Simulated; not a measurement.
Consider the cleavage of the B–B bond: `CCB(O)BCl` + `OC(F)(F)F` → `FC(F)(F)OBCl` + `CCBO`.

Isolated molecules relaxed with PBE0-D4/def2-TZVP; ΔE leaves out vibrations. CCSD(T)/CBS is the MP2 limit (def2-TZVPP, def2-QZVPP) plus CCSD(T) − MP2 in def2-TZVPP, frozen cores. DFT in def2-TZVPP. Each species was taken in one conformer, which may not be the lowest.

| level | ΔE (kJ/mol) |
| --- | --- |
| ωB97X-V | -142.3 |
| HF/def2-TZVPP | -159.2 |

(1) What does CCSD(T)/CBS give? (Estimate.)

Largest T1 diagnostic among the species: 0.013.

Answers

(1) Computed: -140.4 kJ/mol. The listed levels differ from it by -1.9, -18.8 kJ/mol.

In def2-TZVPP, CCSD(T) changes the Hartree–Fock value by +16.7 kJ/mol (the triples alone add +1.7 kJ/mol) and MP2 changes it by +12.8 kJ/mol. The D4 term adds +3.4 kJ/mol with B3LYP and +1.9 kJ/mol with PBE0; it sums over pairs of atoms, weighted by their polarisabilities, and B3LYP, whose exchange is more repulsive, gets the larger term.

B3LYP here is the variant with VWN-RPA as its local correlation; programs differ in this.

CCSD(T)/CBS has its own doubt, a few kJ/mol and more with outer-core shells, so smaller differences from it don't rank the levels.

Wall times of runs on species here (6 to 13 atoms): PBE0-D4/def2-TZVPP single point (4 runs), 1.6 to 5.5 s each; PBE0-D4/def2-TZVP vibrational analysis (3 runs), 60 s to 4 min each. They ran on 2 to 4 threads of AMD EPYC 7R13 (where recorded). Some hosts were shared, so the times are rough. The program was a development build.
